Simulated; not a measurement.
All-electron atom: the lawrencium ion Lr3+ in [Rn] 5f14 (the NIST ground configuration).

All-electron calculation, scalar-relativistic Kohn-Sham, PBE, spin-polarised, spherical densities, finite nucleus; Fermi nuclear charge, rms radius 5.95 fm (estimated from 0.836 A^(1/3) + 0.57 fm). Program: a radial shooting solver on a logarithmic mesh with Libxc functionals.

Energy parts (eV):
| part | energy |
|---|---|
| total | -1020168.24 |
| kinetic | 1268119.97 |
| electron-nucleus | -2643145.69 |
| Hartree | 370677.18 |
| exchange-correlation | -15819.70 |

Orbitals (lengths in bohr, moments of r in powers of bohr; r(90%) holds 90 % of the orbital's charge):
[
 {"orbital": "1s", "occ.": "2", "eigenvalue (eV)": "-153773.7", "r(90%)": "0.0215"},
 {"orbital": "2s", "occ.": "2", "eigenvalue (eV)": "-30109.59", "r(90%)": "0.0753"},
 {"orbital": "2p", "occ.": "6", "eigenvalue (eV)": "-23855.85", "r(90%)": "0.0761"},
 {"orbital": "3s", "occ.": "2", "eigenvalue (eV)": "-7884.948", "r(90%)": "0.183"},
 {"orbital": "3p", "occ.": "6", "eigenvalue (eV)": "-6191.647", "r(90%)": "0.196"},
 {"orbital": "3d", "occ.": "10", "eigenvalue (eV)": "-4973.328", "r(90%)": "0.186"},
 {"orbital": "4s", "occ.": "2", "eigenvalue (eV)": "-2153.844", "r(90%)": "0.380"},
 {"orbital": "4p", "occ.": "6", "eigenvalue (eV)": "-1603.514", "r(90%)": "0.420"},
 {"orbital": "4d", "occ.": "10", "eigenvalue (eV)": "-1139.104", "r(90%)": "0.444"},
 {"orbital": "4f", "occ.": "14", "eigenvalue (eV)": "-678.6395", "r(90%)": "0.443"},
 {"orbital": "5s", "occ.": "2", "eigenvalue (eV)": "-523.2931", "r(90%)": "0.754"},
 {"orbital": "5p", "occ.": "6", "eigenvalue (eV)": "-345.2360", "r(90%)": "0.866"},
 {"orbital": "5d", "occ.": "10", "eigenvalue (eV)": "-183.9323", "r(90%)": "1.02"},
 {"orbital": "6s", "occ.": "2", "eigenvalue (eV)": "-96.5144", "r(90%)": "1.66"},
 {"orbital": "6p", "occ.": "6", "eigenvalue (eV)": "-55.3891", "r(90%)": "2.14"},
 {"orbital": "5f", "occ.": "14", "eigenvalue (eV)": "-37.5789", "r(90%)": "1.55"}
]

The highest occupied level is 5f at -37.579 eV. The electron density at the nucleus is 1.782e+07 e/bohr^3 (large components only).

The run behind this took 0.47 s of wall time on one thread (processor not recorded).
